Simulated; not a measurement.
Values are calculated unless marked as measured or tabulated.
Neutral flerovium, configuration [Rn] 5f14 6d10 7s2 7p2 (a chosen configuration; the ground configuration is not known). Level of theory: scalar-relativistic Kohn-Sham, revPBE, spin-polarised, spherical densities, finite nucleus; open shells are filled with parallel spins first (spin-orbit coupling, left out, can overturn this in heavy ions); Fermi nuclear charge, rms radius 6.1 fm (estimated from 0.836 A^(1/3) + 0.57 fm) (a radial shooting solver on a logarithmic mesh with Libxc functionals).

Normalised radial functions P(r) = r R(r), r in bohr:

```
   r/bohr * 7p down (the largest magnitude, 0.558, reaches the edge; | marks zero)
 0.002233                             *
 0.003638                             |*
 0.005927                             |*
 0.009579                             | *
   0.0156                             |  *
  0.02542                             |  *
  0.04141                             |*
  0.06746                         *   |
   0.1099                           * |
    0.179                             |    *
   0.2893                            *|
   0.4713                      *      |
   0.7678                             |          *
    1.251                             |  *
    2.038       *                     |
    3.319  *                          |
    5.407              *              |
    8.739                          *  |
```

7p down (empty): eigenvalue -2.393 eV, 5 radial nodes at r = 0.0441, 0.125, 0.277, 0.579, 1.33 bohr, <r> = 3.59 bohr, 90 % of the charge inside 5.48 bohr.

The run behind this took 0.39 s (wall time) on one thread of Arm Neoverse V2. The host was shared with other jobs.
